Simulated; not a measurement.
Reaction (ligand exchange at a B–C bond): `S[SiH2]BCCl` + H–F → `FB[SiH2]S` + `CCl`

Gas-phase electronic energies from the program, PBE0-D4/def2-TZVP geometries. CCSD(T)/CBS is the MP2 limit (def2-TZVPP, def2-QZVPP) plus CCSD(T) − MP2 in def2-TZVPP, frozen cores. This one scheme is used for every species. DFT in def2-TZVPP. B3LYP here is the variant with VWN-RPA as its local correlation; programs differ in this. One conformer a species, not always the lowest. Close contacts that the SMILES don't draw, and that count in the energies: Cl···B 2.14 Å in `S[SiH2]BCCl`.

CCSD(T)/CBS gives -25.6 kcal/mol.

(1) Another level gave -25.1 kcal/mol. Which?
A. B2PLYP/def2-TZVPP
B. SCS-MP2/def2-TZVPP
C. PBE0-D4/def2-TZVPP
D. B3LYP/def2-TZVPP

Largest T1 diagnostic among the species: 0.014.

Answers

(1) C. PBE0-D4 -25.1, SCS-MP2/def2-TZVPP -27.8, B3LYP -33.1, B2PLYP -30.3 kcal/mol.

In def2-TZVPP, CCSD(T) changes the Hartree–Fock value by +12.4 kcal/mol (the triples alone add +2.0 kcal/mol) and MP2 changes it by +14.7 kcal/mol. The D4 term adds +3.9 kcal/mol with B3LYP and +2.2 kcal/mol with PBE0; it sums over pairs of atoms, weighted by their polarisabilities, and B3LYP, whose exchange is more repulsive, gets the larger term.

CCSD(T)/CBS has its own doubt, a few kJ/mol and more with outer-core shells, so smaller differences from it don't rank the levels.

Wall times of runs on species here (2 to 11 atoms): PBE0-D4/def2-TZVPP single point (4 runs), 0.15 to 4.4 s each; CCSD(T)/def2-TZVPP single point (4 runs), 0.25 s to 3.3 min each. They ran on 2 to 4 threads of Arm Neoverse V1 (where recorded). Some hosts were shared, so the times are rough. The program was a development build.
